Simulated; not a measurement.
Gas-phase electronic energies from the program, PBE0-D4/def2-TZVP geometries. CBS: MP2 limit from def2 TZ/QZ plus the TZ coupled-cluster correction, frozen cores. This one scheme is used for every species. Functionals use def2-TZVPP. HSE06 is defined as in plane-wave codes. Elements past krypton have def2 core potentials. For Sb outer-core shells are correlated without core-valence functions, which leaves a few kJ/mol of doubt a bond. One conformer a species, not always the lowest.

`[SiH3][SbH2]` + `B[CH2][AlH][CH3]` → `[CH3][AlH][SiH2][SbH2]` + `BC`  (redistribution)

```json
{"level": "PBE", "ΔE (kJ/mol)": "1.9"}
{"level": "HSE06", "ΔE (kJ/mol)": "4.1"}
{"level": "HF/def2-TZVPP", "ΔE (kJ/mol)": "30.9"}
{"level": "MP2/def2-QZVPP", "ΔE (kJ/mol)": "13.9"}
```

(1) What does CCSD(T)/CBS give? (Estimate.)

Largest T1 diagnostic among the species: 0.014.

Results:

(1) Computed: +9.0 kJ/mol. The listed levels differ from it by -7.1, -4.9, 21.9, 4.9 kJ/mol.

The D4 term adds −7.1 kJ/mol with B3LYP and −4.0 kJ/mol with PBE0; it sums over pairs of atoms, weighted by their polarisabilities, and B3LYP, whose exchange is more repulsive, gets the larger term. Leaving LDA and LC-ωPBE aside and taking each functional with its dispersion term where it has one, the values, not all of them listed here, spread over 22.9 kJ/mol, from PBE-D4 to CAM-B3LYP-D4. LDA lies −3.7 kJ/mol from PBE without D4. In def2-TZVPP, CCSD(T) changes the Hartree–Fock value by −19.1 kJ/mol (the triples alone add −3.5 kJ/mol) and MP2 changes it by −15.7 kJ/mol.

B3LYP here is the variant with VWN-RPA as its local correlation; programs differ in this.

CCSD(T)/CBS has its own doubt, a few kJ/mol and more with outer-core shells, so smaller differences from it don't rank the levels.

Wall-clock times of runs on species here (7 to 12 atoms): PBE0-D4/def2-TZVPP single point (4 runs), 1.3 to 4.4 s each; CAM-B3LYP-D4/def2-TZVPP single point (4 runs), 1.6 to 5.5 s each; PBE0-D4/def2-TZVP relaxation (4 runs), 12 to 34 s each; PBE0-D4/def2-TZVP vibrational analysis (4 runs), 38 s to 3.7 min each. They ran on 2 to 4 threads of AMD EPYC 9R45 or Arm Neoverse V1 (where recorded). Some hosts were shared, and the program was a development build.
